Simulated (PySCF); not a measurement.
From one molecule to another.

First species: [SnCl5]- (charge -1).
Cartesian coordinates in Å at the PBE0-D3(BJ)/def2-SVP level; atoms count from 1:
```
atom  x, y, z in Å
Sn1   -0.0102    0.0014    0.0003
Cl2   -0.0972    0.0142    2.4199
Cl3    0.0315   -0.0202   -2.4201
Cl4    2.3764    0.0120    0.0709
Cl5   -1.1575    2.1015   -0.0476
Cl6   -1.1431   -2.1088   -0.0234
```

Second species: C₂H₇N₃Si.
SMILES: `C(#N)[Si@@H](N)NC`

Levels: CAM-B3LYP/def2-SVPD for HOMO energy, LUMO energy, HOMO–LUMO gap and static isotropic polarisability; TDDFT CAM-B3LYP/def2-SVPD for lowest singlet excitation; TDA CAM-B3LYP/def2-SVPD for lowest triplet excitation (Tamm–Dancoff); PBE0-D3(BJ)/def2-SVP for rotational constant A and rotational constant C. Geometries: PBE0-D3(BJ)/def2-SVP. Each structure is a single optimised conformer of the isolated species (atoms past krypton carry core potentials, spin–orbit coupling is left out). Electronic properties by PySCF.

Dipoles, sizes and rotational constants follow the conformer. The torsions of the flexible species, by atom-mapped SMILES:
- `[CH3:1][NH:2][Si@H:3]([NH2:4])[C:5]#[N:6]`: C1–N2–Si3–N4 -157°, H–N4–Si3–N2 62°, H–N4–Si3–N2 -145°

Values for the first species:

```
HOMO energy                              : -5.97 eV
LUMO energy                              : 1.48 eV
HOMO–LUMO gap                            : 7.45 eV
Lowest singlet excitation                : 4.24 eV
Lowest triplet excitation (Tamm–Dancoff) : 3.95 eV
Static isotropic polarisability          : 121.6 au
Rotational constant A                    : 0.842 GHz
Rotational constant C                    : 0.702 GHz
```

Q: Estimate the same properties for the second species, and the change in each.

A: 
```
                                property      first     second  second less first
                             HOMO energy   -5.97 eV   -8.80 eV           -2.83 eV
                             LUMO energy    1.48 eV    0.66 eV           -0.82 eV
                           HOMO–LUMO gap    7.45 eV    9.46 eV           +2.01 eV
               lowest singlet excitation    4.24 eV    6.34 eV           +2.10 eV
lowest triplet excitation (Tamm–Dancoff)    3.95 eV    5.76 eV           +1.81 eV
         static isotropic polarisability   121.6 au    68.7 au           -52.9 au
                   rotational constant A  0.842 GHz  3.770 GHz         +2.928 GHz
                   rotational constant C  0.702 GHz  1.420 GHz         +0.718 GHz
```

On the first: The vertical singlet–triplet gap S1 − T1 is 0.29 eV (TDDFT singlet less Tamm–Dancoff triplet; S1: HOMO→LUMO, weight 0.97; T1: HOMO→LUMO, weight 0.95). S1 lies 3.21 eV below the HOMO–LUMO gap; its leading configuration is HOMO→LUMO, weight 0.97. Atoms past krypton carry effective core potentials; spin–orbit coupling is left out. The geometry's basis has no diffuse functions, a weakness for an anion.

On the second: The polarisability is 10.19 Å³ as a volume (1 au = 0.148185 Å³), or 1.27 au for each of the 54 electrons. The principal polarisabilities are 58.4, 68.8 and 79.0 au; their mean is the isotropic value.

Wall time of the runs with 6 to 13 atoms in the input: PBE0-D3(BJ)/def2-SVP geometry optimisation (2 runs), 40 to 82 s each; TDDFT CAM-B3LYP/def2-SVPD (2 runs), 24 s to 1.9 min each. They ran on one thread of Intel Xeon Platinum 8488C (where recorded). Each time covers all that its run computed. Some hosts were shared, so the times are rough.
